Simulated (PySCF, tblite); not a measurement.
Isomers of C4H5N3O. Computed with GFN2-xTB (tblite): harmonic, unscaled wavenumbers at the GFN2-xTB geometry, gas phase. Against measured fundamentals such values can be off by several per cent, at times by over 20. One conformer each.

Electronic energies: PBE0/pcSseg-1 single points on the GFN2-xTB geometries (PySCF, gas phase).

| SMILES | electronic energy, lowest = 0 (kJ/mol) |
| --- | --- |
| COc1nccnn1 | 98.0 |
| COc1cnncn1 | 90.5 |
| Cn1ncnc1C=O | 0.0 |

Question: How do GFN2-xTB zero-point energies change the relative energies?

Answer: 
```tsv
SMILES	ZPE (kJ/mol)	of it from modes above 1550 cm⁻¹	electronic (kJ/mol)	with ZPE, lowest = 0 (kJ/mol)	lowest mode (cm⁻¹)	rings
Cn1ncnc1C=O	246.0	100.6	0.0	0.0	67	1
COc1cnncn1	244.4	100.1	90.5	88.8	100	1
COc1nccnn1	244.3	90.7	98.0	96.3	105	1
```

The zero-point energies span 1.7 kJ/mol, from `COc1nccnn1` to `Cn1ncnc1C=O`. The order is unchanged.

Question: And how do the electronic energies of GFN2-xTB itself compare?

Answer: `Cn1ncnc1C=O` 0.0; `COc1cnncn1` 49.3; `COc1nccnn1` 52.5 kJ/mol, lowest = 0. Against the energies above, taken from the same isomer `Cn1ncnc1C=O`, the largest difference is 45.5 kJ/mol.

Question: What do entropy and thermal enthalpy add at 298.15 K and 1 bar (rigid rotor, harmonic oscillator, one conformer each)?

Answer: 
```csv
SMILES,point group,symmetry number,S (J/(mol K)),H − H(0) (kJ/mol),ZPE + H − H(0) − TS (kJ/mol)
Cn1ncnc1C=O,Cs,1,354.8,21.54,161.7
COc1cnncn1,Cs,1,349.0,21.04,161.4
COc1nccnn1,Cs,1,348.0,20.98,161.5
```

Wall time of the runs with 13 atoms in the input: PBE0/pcSseg-1 NMR shielding in PySCF (3 runs), 14 to 38 s each. They ran on one thread of Arm Neoverse V2 or Intel Xeon Platinum 8488C. Each time covers all that its run computed. The hosts were shared with other jobs.
